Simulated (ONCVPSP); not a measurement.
curium (Cm): excitation energies, all-electron against ONCV

ONCVPSP 4.0.1 input, shortened (lines: element, Z, core and valence counts, functional; n l f; lmax; l rc ep ncon nbas qcut; lloc lpopt rc5 dvloc0; l nproj debl; icmod fcfact rcfact), LDA (Perdew-Zunger), scalar-relativistic:

```
  Cm 96.00   13    5        3      upf
    1    0    2.00
    2    0    2.00
    2    1    6.00
    3    0    2.00
    3    1    6.00
    3    2   10.00
    4    0    2.00
    4    1    6.00
    4    2   10.00
    4    3   14.00
    5    0    2.00
    5    1    6.00
    5    2   10.00
    5    3    7.00
    6    0    2.00
    6    1    6.00
    6    2    1.00
    7    0    1.00
    3
    0    2.45    0.00    5    8    4.40
    1    2.55    0.00    4    8    4.60
    2    3.65    0.00    3    8    4.10
    3    1.55    0.00    4    8    9.40
    4    3    1.45    3.00
    0    3    1.50
    1    2    2.00
    2    2    3.20
    3    2    3.60
    3    4.75    1.55
```

Energies are relative to the spin-unpolarised reference configuration 5f7 6s2 6p6 6d1 7s1; without spin polarisation the order of configurations can differ from experiment.

Task: Give the all-electron excitation energy and the error of the potential for: 5f7 6s2 6p6 6d1 7s2; 5f7 6s2 6p6 6d1 7s0; 5f7 6s2 6p6 6d0 7s0; 5f7 6s2 6p6 6d1 7s1 7p1.

Result:

```
  valence configuration  charge  ΔE all-electron (eV)  error AE − PS (meV)
    5f7 6s2 6p6 6d1 7s2       0                -7.386                 +2.0
    5f7 6s2 6p6 6d1 7s0      +2                13.147                  -12
    5f7 6s2 6p6 6d0 7s0      +3                32.140                 -2.0
5f7 6s2 6p6 6d1 7s1 7p1       0                -3.728                 +3.1
```

Cost: the ONCVPSP run behind this took 6.9 s on one thread (processor not recorded).
